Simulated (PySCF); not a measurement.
How good is the calculation?

Atoms are numbered as in `[cH:1]1[cH:2][cH:3][c:4](-[c:5]2[cH:6][cH:7][cH:8][cH:9][n:10]2)[cH:11][cH:12]1`. Each H is labelled by its parent atom.

Published estimates (parent shift plus substituent increments) and measurements: δ ¹³C C5 157.5; C9 150.0; C7 136.7; C2/C12 129.0; C3/C11 127.1; C1 127.1; C6 122.1; C8 120.5; δ ¹H H(C9) 8.66; H(C3)/H(C11) 8.07; H(C6) 7.67; H(C7) 7.64; H(C2)/H(C12) 7.43; H(C1) 7.36; H(C8) 7.16 ppm (estimated from measurements, as parent shift plus tabulated substituent increment; solution, not stated per compound (mostly CDCl3 or CCl4); Pretsch, Buehlmann, Badertscher, Structure Determination of Organic Compounds, 4th ed. (2009)).

- shielding tensors at PBE0/pcSseg-1 (GIAO)
- coordinates at the PBE0-D3(BJ)/def2-SVP level
- program: PySCF
- non-relativistic, one computed conformer, fast rotation and ring inversion assumed for equivalent nuclei, in vacuum

(1) How close does the calculation come?

(2) How far are the unscaled ¹³C shifts from the references?

(3) How far are the unscaled ¹H shifts from the references?

## Answers

(1) 
Reference values: estimated from measurements, as parent shift plus tabulated substituent increment (solution, not stated per compound (mostly CDCl3 or CCl4); Pretsch, Buehlmann, Badertscher, Structure Determination of Organic Compounds, 4th ed. (2009)).
```tsv
atoms	quantity	reference	computed	computed, scaled
C5	δ ¹³C	157.5	159.1	153.2
C9	δ ¹³C	150.0	155.1	149.3
C7	δ ¹³C	136.7	141.9	136.6
C2/C12	δ ¹³C	129.0	133.8	128.7
C3/C11	δ ¹³C	127.1	131.2	126.2
C1	δ ¹³C	127.1	135.5	130.3
C6	δ ¹³C	122.1	121.8	117.1
C8	δ ¹³C	120.5	126.9	122.0
H(C9)	δ ¹H	8.66	8.83	8.59
H(C3)/H(C11)	δ ¹H	8.07	8.74	8.50
H(C6)	δ ¹H	7.67	8.02	7.82
H(C7)	δ ¹H	7.64	7.78	7.59
H(C2)/H(C12)	δ ¹H	7.43	7.57	7.40
H(C1)	δ ¹H	7.36	7.47	7.30
H(C8)	δ ¹H	7.16	7.11	6.96
```

Computed shifts are σ(ref) − σ with the named reference compound (TMS for H and C) calculated as an isolated molecule at the same level. The measured values may be among those fitted. Expected solution values come from regression of measured δ (H and C: mostly CDCl3, vs TMS) on computed σ: ¹³C (scatter 1.9 ppm rms, 2.2 ppm with the 22 outliers that the fit left out); ¹H (scatter 0.21 ppm rms, 0.22 ppm with the 3 outliers that the fit left out). A few per cent of atoms miss by over 2 rms, more outside the fitted compound classes.

(2) Mean signed difference +4.41 ppm, mean absolute 4.49 ppm over 8 comparisons; the largest is +8.4 ppm at C1 (aromatic CH).

(3) Mean signed difference +0.22 ppm, mean absolute 0.23 ppm over 7 comparisons; the largest is +0.67 ppm at H(C3)/H(C11) (hydrogen on an aromatic CH).

The PBE0/pcSseg-1 NMR shielding run behind this (21 atoms in its input) took 35 s of wall time on 2 threads of Intel Xeon Platinum 8488C, with a peak memory of 1.9 GiB. The host was shared, so the time is rough.
